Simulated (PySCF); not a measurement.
Compound: C3H8N2OSi.
SMILES with atom numbers: `[O:1]=[CH:2][SiH:3]1[NH:4][CH2:5][CH2:6][NH:7]1` (hydrogens: H8 on C2; H9 on Si3; H10 on N4; H11, H12 on C5; H13, H14 on C6; H15 on N7)

Method used: PBE0-D3(BJ)/def2-SVP geometry optimisation, gas phase in PySCF 2.14.0.

What internal coordinates does the optimisation give?

```csv
bond,length (Å)
O1=C2,1.208
C2–Si3,1.927
"Si3–N4, Si3–N7",1.734
"N4–C5, C6–N7",1.455
C5–C6,1.529
C2–H8,1.131
Si3–H9,1.496
"N4–H10, N7–H15",1.012
"C5–H11, C6–H14",1.106
"C5–H12, C6–H13",1.106
```

Bonds in one row agree within 0.01 Å and their mean is given. A selection of angles:
```csv
angle,degrees
O1–C2–Si3,123.2
O1–C2–H8,119.8
Si3–C2–H8,116.9
C2–Si3–N4,113.0
C2–Si3–N7,111.0
C2–Si3–H9,106.3
N4–Si3–N7,92.7
N4–Si3–H9,114.8
N7–Si3–H9,118.9
Si3–N4–C5,110.9
Si3–N4–H10,125.3
C5–N4–H10,116.4
N4–C5–C6,106.1
N4–C5–H11,111.4
N4–C5–H12,112.6
C6–C5–H11,110.1
C6–C5–H12,109.4
H11–C5–H12,107.2
N7–C6–H13,111.5
```

Torsions: O1–C2–Si3–N4 110° (anticlinal); C2–Si3–N4–C5 102° (anticlinal); Si3–N4–C5–C6 31° (synclinal); N4–C5–C6–N7 -38° (synclinal); C5–C6–N7–Si3 30°; C2–Si3–N7–C6 -127° (anticlinal). The mirror-image conformer, all signs reversed, is as good.

The 5-membered ring Si3–N4–C5–C6–N7 has internal angles of 92.7° to 111.0°; it is puckered, 0.15 Å rms from its mean plane, widest ring torsion 38°. Si3 (SiH silicon) has angles from 92.7° to 118.9°. N4 (silicon-bound nitrogen) has angles 125.3°, 116.4° and 110.9°, sum 352.5°, 0.21 Å off the plane of its three neighbours.

Point group: C1 (no symmetry element, even within 0.4 Å). No PBE0-D3(BJ)/def2-SVP frequencies stand behind this structure, so it isn't proved a minimum. One conformer, not necessarily the lowest.

Time: 3.2 min wall; peak memory 0.63 GiB. Hardware: one thread of an Intel Xeon at 2.50 GHz, no GPU (shared host). These figures are those of the optimisation.
